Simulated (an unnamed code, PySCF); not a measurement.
C₄H₁₁NSi, SMILES C[SiH2]N=C(C)C. Atoms are numbered in the order given.

```xyz
17

C      2.8476    -0.2253    -0.5370
Si     1.1780    -0.7792     0.1086
N     -0.0013     0.4716    -0.2330
C     -1.2434     0.4921     0.0432
C     -1.9721    -0.6328     0.7639
C     -2.0881     1.6822    -0.3453
H      2.7996    -0.0465    -1.6230
H      3.6224    -0.9847    -0.3433
H      3.1540     0.7155    -0.0524
H      0.7809    -2.0675    -0.5488
H      1.2630    -1.0324     1.5847
H     -1.5194    -0.7967     1.7560
H     -3.0446    -0.4331     0.8997
H     -1.8602    -1.5741     0.2006
H     -2.9133     1.3672    -1.0078
H     -2.5574     2.1282     0.5491
H     -1.4720     2.4344    -0.8538
```

The structure is a stationary point at B3LYP-D3(BJ)/def2-SVP. The geometry has at least one imaginary mode, so it is a saddle point at that level. The structure was generated by enumeration, and PubChem lists no compound with its InChIKey, so it may never have been made. One conformer was computed; it need not be the lowest.

Vertical ionisation energy (IE) and electron affinity (EA) in eV. Rows of orbital energies are one-electron estimates. Where ΔSCF, EOM or ADC give a negative EA the extra electron is unbound and the value depends on the basis.

| level | IE | EA |
|---|---|---|
| −ε(HOMO), −ε(LUMO), M06-2X/def2-TZVP (PySCF) | 7.96 | -0.49 |
| −ε(HOMO), −ε(LUMO), PBE/def2-TZVP (PySCF) | 5.27 | 1.51 |
| ΔSCF, PBE0/def2-SVPD (unnamed code), final states of multiplicity 2 and 2 | 8.45 | -1.20 |
| ΔSCF, PBE/def2-SVPD (unnamed code), final states of multiplicity 2 and 2 | (withheld) | (withheld) |

Task: Fill in the missing entries. (Estimate from the structure and the level; the computed values follow.)

Result: 
- ΔSCF, PBE/def2-SVPD (unnamed code), final states of multiplicity 2 and 2, IE: 8.31
- ΔSCF, PBE/def2-SVPD (unnamed code), final states of multiplicity 2 and 2, EA: -1.10

Task: What vertical singlet–triplet gap does ΔSCF give with PBE0/def2-SVPD (unnamed code) and with PBE/def2-SVPD (unnamed code)? (An estimate is asked for; the answer gives what the named calculation found.)

Result: 3.61 and 3.61 eV (triplet above singlet where positive).
